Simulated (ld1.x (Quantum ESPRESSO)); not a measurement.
Values are calculated unless marked as measured or tabulated.
## Hardness and transferability of assorted potentials

Generated with ld1.x 7.5 (TM, RRKJ, ultrasoft, PAW), atompaw 4.2 or ONCVPSP 4.0.1. The cutoff is in Ry: for ld1.x and atompaw files where the sum of valence levels is converged to 10 mRy in a Bessel basis, for ONCV files where the hardest occupied wave has 1 mHa per electron of residual kinetic energy. The error is the largest all-electron minus pseudo excitation energy over each file’s own four to seven test configurations (ionisations up to +4, promotions, holes and added fractions of an electron), all of which were solved. The labels leave out finer settings (local radius, basis sizes, second energies), which also bear on the numbers. Spin-polarised tests are not counted. The rows are a selection from randomly drawn settings: files with unsolved tests, undetermined cutoffs or missed reference levels are left out.

A true bound ghost makes a file unfit for plane-wave use even where its test errors are small: the radial tests pick states by their node count and pass the ghost by.

```csv
element,potential,cutoff (Ry),largest error (meV),bound ghosts
Sm,"TM, BLYP, scalar-relativistic, rc 2.55/4.10/3.05 (spd), local p, core correction yes, reference 5d1 6s2 6p0",12,-84,none
Hf,"PAW, PBEsol, scalar-relativistic, rc 2.85/4.60/2.90/1.25 (spdf), local smoothed, core correction yes, reference 4f14 5d2 6s2 6p0",140,-1746,none
W,"TM, LDA (PZ), scalar-relativistic, rc 2.15/3.10/1.40 (spd), local d, core correction no, reference 5d4 6s1 6p1",30,+253,"s, p"
Tl,"PAW, LDA (PZ), scalar-relativistic, rc 2.30/2.60 (sp), local smoothed, core correction yes, reference 6s1.75 6p1.25",6,-357,none
Rn,"TM semilocal, LDA (PZ), scalar-relativistic, rc 1.30/1.85/1.50 (spd), local s, core correction yes, reference 6s2 6p6",120,-144,none
```

Question: Fill in the row for Ag: TM, Wu–Cohen, non-relativistic, rc 2.20/2.95/1.95 (spd), local s, core correction yes, reference 4d10 5s1 5p0.

Answer: cutoff 55 Ry, largest error -2096 meV, bound ghosts: none.

Question: Fill in the row for Rb: ultrasoft, PBE, scalar-relativistic, rc 2.65/2.55/2.60/2.60 (spdf), local smoothed, core correction yes, reference 4s2 4p6 5s1 5p0.

Answer: cutoff 12 Ry, largest error -44 meV, bound ghosts: none.

Question: Fill in the row for C: ultrasoft, PBEsol, non-relativistic, rc 1.10/2.65 (sp), local smoothed, core correction yes, reference 2s2 2p2.

Answer: cutoff 21 Ry, largest error +25 meV, bound ghosts: none.

Time and hardware: 8 timed runs behind this took 0.84 to 3.5 s of wall time each (median 2 s), on one thread (processor not recorded).
